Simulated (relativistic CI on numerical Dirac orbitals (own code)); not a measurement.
**Calculated levels, Cm³⁸⁺**

Calculated at this level of theory: Dirac-Coulomb-Breit CI, KLI orbitals optimised for each configuration, model QED (radiative potential, 1s self-energy scaled to tabulated hydrogen-like ionisation energies), unscaled Slater integrals (own radial code, finite nucleus).

CI space (outside the closed core [Ar] 3d10): 4s2.4p6.4d10.4f12, 4s2.4p6.4d9.4f13, 4s2.4p6.4d10.4f11.5s, 4s2.4p6.4d8.4f14, 4s2.4p6.4d10.4f10.5s2, 4s2.4p6.4d10.4f11.5p, 4s2.4p5.4d10.4f13, 4s2.4p6.4d10.4f10.5s.5p, 4s2.4p6.4d10.4f11.5d, 4s2.4p6.4d10.4f10.5p2, 4s2.4p6.4d10.4f10.5s.5d, 4s2.4p6.4d9.4f12.5s, 4s2.4p6.4d9.4f11.5s2, 4s.4p6.4d10.4f13, 4s2.4p4.4d10.4f14, 4s2.4p6.4d10.4f11.5f, 4s2.4p6.4d8.4f13.5s, 4s2.4p6.4d9.4f12.5p, 4s2.4p6.4d10.4f11.6s, 4s2.4p6.4d10.4f11.5g, 4s2.4p5.4d9.4f14, 4s2.4p6.4d10.4f11.6p, 4s2.4p6.4d10.4f11.6d, 4s2.4p6.4d8.4f13.5d, 4s2.4p5.4d10.4f12.5s, 4p6.4d10.4f14, 4s2.4p6.4d10.4f11.7s, 4s.4p6.4d9.4f14, 4s2.4p4.4d10.4f13.5s, 4s.4p6.4d10.4f12.5s, 4s.4p5.4d10.4f14, 4s.4p5.4d10.4f13.5s, 4p6.4d10.4f13.5s, 4s.4p6.4d10.4f12.6s. Levels of other configurations are missing.

The lowest level is 4s2.4p6.4d10.4f12 3H_6, with 95 % of that term; Hund's rules for 4s2.4p6.4d10.4f12 give 3H with J = 6, in agreement.

```
No.      Configuration  Term  J  E (cm⁻¹)    %  Lifetime (s)
  1  4s2.4p6.4d10.4f12    3H  6         0   95              
  2  4s2.4p6.4d10.4f12    3F  4     13311   60      1.49e+04
  3  4s2.4p6.4d10.4f12    1D  2     61819   53      9.15e+00
  4  4s2.4p6.4d10.4f12    3H  5    117308  100      2.40e-05
  5  4s2.4p6.4d10.4f12    3F  4    133340   36      5.69e-05
  6  4s2.4p6.4d10.4f12    3F  3    137813  100      3.07e-05
  7  4s2.4p6.4d10.4f12    3P  0    139911   65      2.63e-01
  8  4s2.4p6.4d10.4f12    3P  2    181840   57      4.08e-05
  9  4s2.4p6.4d10.4f12    1I  6    196359   95      8.34e-05
 10  4s2.4p6.4d10.4f12    3P  1    212384  100      4.40e-05
 11  4s2.4p6.4d10.4f12    3H  4    248147   68      1.63e-05
 12  4s2.4p6.4d10.4f12    1D  2    292972   47      1.51e-05
 13  4s2.4p6.4d10.4f12    1S  0    399247   65      8.19e-06
 14       4f11(4I°).5s   5I°  8   1940044   83              
 15       4f11(4I°).5s   3I°  7   1958339   56      4.17e-07
 16       4f11(2G°).5s   3G°  5   1981314   44      3.34e-07
 17       4f11(2G°).5s   3G°  4   1991226   24      1.36e-07
 18       4f11(2H°).5s   3H°  6   1994585   50      1.80e-07
 19       4f11(2H°).5s   1H°  5   2005416   27      1.04e-07
 20       4f11(2P°).5s   3P°  2   2006378   39      6.17e-08
 21       4f11(2D°).5s   3D°  1   2011743   40      3.07e-08
 22       4f11(2D°).5s   3D°  3   2049243   60      1.15e-07
 23       4f11(2D°).5s   3D°  2   2055449   33      2.15e-07
 24       4f11(4I°).5s   5I°  7   2059443   69      3.70e-06
 25       4f11(4I°).5s   5I°  6   2065891   54      2.42e-06
 26       4f11(2F°).5s   3F°  4   2070948   43      5.48e-07
 27       4f11(2F°).5s   3F°  3   2079334   27      9.41e-08
 28       4f11(4F°).5s   5F°  5   2095180   37      7.18e-07
 29       4f11(2H°).5s   3H°  4   2095577   31      3.34e-07
 30       4f11(4G°).5s   5G°  6   2103445   42      2.44e-06
```

Energies count from the lowest computed level; ° marks odd parity; lifetimes are radiative, by E1, M1, E2, M2 decay to levels of this space only; some are left blank where a channel outside the calculation adds to the decay or the decay crosses a small, uncertain gap. Percentages are summed over parent terms; the parents shown are those of the largest component, closed shells are left out there.

The mean weight of the leading LS term, summed over parents, in these 30 levels is 57 %, and that of the leading jj configuration (from the same eigenvectors) 95 %, so jj coupling describes them better and the LS labels are nominal.

At this charge energies of transitions that change n are usually good to better than 1 %, and those within a shell (Δn = 0) to a few per cent. Terms inside the open d or f shell come out 10 to 20 % too wide with unscaled integrals.

LS names give the leading component of a level, which can be under half, so a name can repeat, a term be missing and a line seem to break the LS rules.

Run time: the calculation behind this took 14 s (wall time) on one thread (processor not recorded).
